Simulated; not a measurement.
Reaction (substitution at a C–Cl bond): `ClC1=NCO1` + H₂Se → `[SeH]C1=NCO1` + HCl

Gas-phase electronic energies from the program, PBE0-D4/def2-TZVP geometries. CCSD(T)/CBS is the MP2 limit (def2-TZVPP, def2-QZVPP) plus CCSD(T) − MP2 in def2-TZVPP, frozen cores. This one scheme is used for every species. For Se outer-core shells are correlated without core-valence functions, which leaves a few kJ/mol of doubt a bond. Scalar relativity is left out up to krypton. One conformer a species, not always the lowest.

| species | CCSD(T)/CBS(def2) energy (Eh) |
| --- | --- |
| `ClC1=NCO1` | -666.89002 |
| H₂Se | -2401.89790 |
| `[SeH]C1=NCO1` | -2608.41439 |
| HCl | -460.38127 |

Problem. Work out ΔE.

Solution. ΔE = (-2608.41439) + (-460.38127) − (-666.89002) − (-2401.89790) = -0.00774 Eh = -0.21 eV.

Largest T1 diagnostic among the species: 0.014.

The D4 term adds −0.03 eV with B3LYP and −0.02 eV with PBE0; it sums over pairs of atoms, weighted by their polarisabilities, and B3LYP, whose exchange is more repulsive, gets the larger term. In def2-TZVPP, CCSD(T) changes the Hartree–Fock value by −0.06 eV (the triples alone add −0.00 eV) and MP2 changes it by −0.09 eV.

B3LYP here is the variant with VWN-RPA as its local correlation; programs differ in this.

Wall times of runs on species here (2 to 8 atoms): PBE0-D4/def2-TZVPP single point (4 runs), 0.2 to 3.1 s each; CCSD(T)/def2-TZVPP single point (4 runs), 0.25 s to 2.2 min each. They ran on 2 to 4 threads of AMD EPYC 7R13 or Arm Neoverse V1 (where recorded). Some hosts were shared, and the program was a development build.
